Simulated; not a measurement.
Values are calculated unless marked as measured or tabulated.
All-electron atom: neutral lithium in [He] 2s1. Code: a radial shooting solver on a logarithmic mesh with Libxc functionals. Model: scalar-relativistic Kohn-Sham, LB94 model potential, spin-polarised, spherical densities, finite nucleus; open shells are filled with parallel spins first; Fermi nuclear charge, rms radius 2.444 fm.

Unscreened Slater integrals over Kohn-Sham orbitals (hartree). They are taken over the spin-up orbitals.

| integral | value |
|---|---|
| F0(2s,2s) | 0.23767 |
| F0(2s,1s) | 0.33701 |
| G0(2s,1s) | 0.018314 |
| F0(1s,1s) | 1.6541 |

Cost: the run behind this needed 5.8 s on one thread (processor not recorded).
